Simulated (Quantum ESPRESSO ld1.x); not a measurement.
Values are calculated unless marked as measured or tabulated.
Cf37+, configuration [Kr] 4d10 4f14 5s1. Code: ld1.x of Quantum ESPRESSO 7.5. Model: scalar-relativistic Kohn-Sham, revPBE, spin-unpolarised, spherical densities, point nucleus.

Normalised radial functions P(r) = r R(r), r in bohr:

| r | 4d | 5s |
|---|---|---|
| 0.0009712 | 0.0001 | 0.2086 |
| 0.001426 | 0.0002 | 0.2567 |
| 0.002093 | 0.0006 | 0.3063 |
| 0.003073 | 0.0016 | 0.3480 |
| 0.004548 | 0.0044 | 0.3638 |
| 0.006678 | 0.0117 | 0.3246 |
| 0.009804 | 0.0309 | 0.1966 |
| 0.01439 | 0.0787 | -0.0402 |
| 0.02113 | 0.1887 | -0.3416 |
| 0.03102 | 0.4119 | -0.5349 |
| 0.04555 | 0.7770 | -0.3438 |
| 0.06687 | 1.1612 | 0.2993 |
| 0.09818 | 1.1302 | 0.7553 |
| 0.1441 | 0.1655 | 0.0801 |
| 0.2116 | -1.3760 | -1.0100 |
| 0.3132 | -2.0002 | -0.2514 |
| 0.4598 | -1.1688 | 1.4994 |
| 0.6751 | -0.2689 | 1.3150 |
| 0.9911 | -0.0175 | 0.2810 |
| 1.455 | -0.0002 | 0.0112 |

4d: eigenvalue -2074.9 eV, 1 radial node at r = 0.150 bohr, <r> = 0.317 bohr, 90 % of the charge inside 0.465 bohr. 5s: eigenvalue -1452.6 eV, 4 radial nodes at r = 0.0136, 0.0571, 0.148, 0.330 bohr, <r> = 0.538 bohr, 90 % of the charge inside 0.749 bohr.

Cost: the run behind this took 0.75 s of wall time on one thread of Intel Xeon at 2.6 GHz. The host was shared, so the time is rough.
